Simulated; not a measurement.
Values are calculated unless marked as measured or tabulated.
No2+, configuration [Rn] 5f14. Level of theory: scalar-relativistic Kohn-Sham, PBE, spin-unpolarised, spherical densities, finite nucleus; Fermi nuclear charge, rms radius 5.9 fm (estimated from 0.836 A^(1/3) + 0.57 fm) (a radial shooting solver on a logarithmic mesh with Libxc functionals).

X-ray form factor f0, the Fourier transform of the density (f0(0) = 100):

sin(theta)/lambda (1/angstrom)  f0 (electrons)
0.05                                    99.070
0.1                                     96.442
0.15                                    92.529
0.2                                     87.852
0.25                                    82.887
0.3                                     77.989
0.4                                     69.125
0.5                                     61.805
0.6                                     55.823
0.8                                     46.679
1                                       40.019
1.25                                    33.768
1.5                                     28.764
2                                       20.997

The run behind this took 0.17 s on one thread (processor not recorded).
